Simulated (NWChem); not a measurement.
```json
[
 {"": "A", "SMILES": "[OH][InH][Br]", "formula": "InH2OBr", "geometry optimised at": "PBE0/def2-SVP"},
 {"": "B", "SMILES": "[InH]([OH])[F]", "formula": "InH2OF", "geometry optimised at": "PBE0/def2-SVP"},
 {"": "C", "SMILES": "[OH][InH][Cl]", "formula": "InH2OCl", "geometry optimised at": "PBE0/def2-SVP"},
 {"": "D", "SMILES": "[OH][InH2]", "formula": "InH3O", "geometry optimised at": "PBE0/def2-SVP"}
]
```

Rank by static isotropic polarisability, lowest first, as NWChem gives it at CAM-B3LYP/def2-SVPD; def2 core potentials past Kr. Flexible species stand in one conformer each, which need not be the lowest.

B (37.9 bohr³), D (42.5 bohr³), C (53.8 bohr³), A (62.4 bohr³)
